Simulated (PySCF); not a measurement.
Identify the compound

Molecular formula: C6H4FNO2. Simulated spectra:

1H NMR (400 MHz, computed): δ 8.79 (m, 2H), 7.32 (m, 2H).

13C{1H} NMR (computed): δ 177.3 (C), 150.5 (C), 134.7 (CH, 2C), 121.5 (CH, 2C).

PySCF calculation with shielding tensors at B97-2/pcSseg-2 (GIAO) and PBE0-D3(BJ)/def2-TZVP structure; equivalent nuclei averaged, a single conformation, non-relativistic Hamiltonian, isolated molecule.

Scale: TMS for 1H, 13C (reference shieldings calculated alike).

Question: Which of these isomers gave the spectra?
A. O=[N+]([O-])c1cccc(F)c1
B. O=[N+]([O-])c1ccccc1F
C. O=[N+]([O-])c1ccc(F)cc1

Answer: C. 

- The formula gives 5 degrees of unsaturation (1 ring in the answer).
- 4 carbon signals for 6 carbons: some carbons are equivalent by symmetry or fast rotation.
- Carbon types of the structure: 2 × C, 4 × CH, which accounts for all hydrogens.
- δC 177.3: aromatic carbon bearing fluorine; σ withdrawal by the attached heteroatom moves it downfield of the ring CH carbons.
- δC 150.5: aromatic carbon bearing nitrogen; an ipso carbon deshielded by its heteroatom.
- δC 134.7, 121.5: aromatic CH.
- δH 8.79, 7.32: hydrogen on an aromatic CH; ring-current deshielding.

The others: O=[N+]([O-])c1cccc(F)c1 would give 6 carbon signals, not 4; O=[N+]([O-])c1ccccc1F would give 6 carbon signals, not 4.

Splittings by 19F in the carbon and heteronuclear signals aren't shown, as no couplings were computed. Shifts are as computed. Against solution values, carbons near 30 ppm lie about +3 ppm off and those near 130 ppm about +7 ppm. Of 1309 compounds with measured shifts, 239 miss one by over three times the rms of a fit or turn the order of signals round; such compounds aren't used in these exercises. No couplings were computed; multiplicities are counted from neighbouring protons, with m where these are inequivalent, close in shift, in a saturated or five-membered ring or joined by F or P, and br s for small geminal =CH2 splittings.

Cost: 3 timed runs behind this (B97-2/pcSseg-2 NMR shielding; inputs of 14 atoms) needed 32 s to 2.1 min of wall time each, on 2 threads of various AMD EPYC and Intel Xeon processors. The hosts were shared with other jobs, which can slow a run.
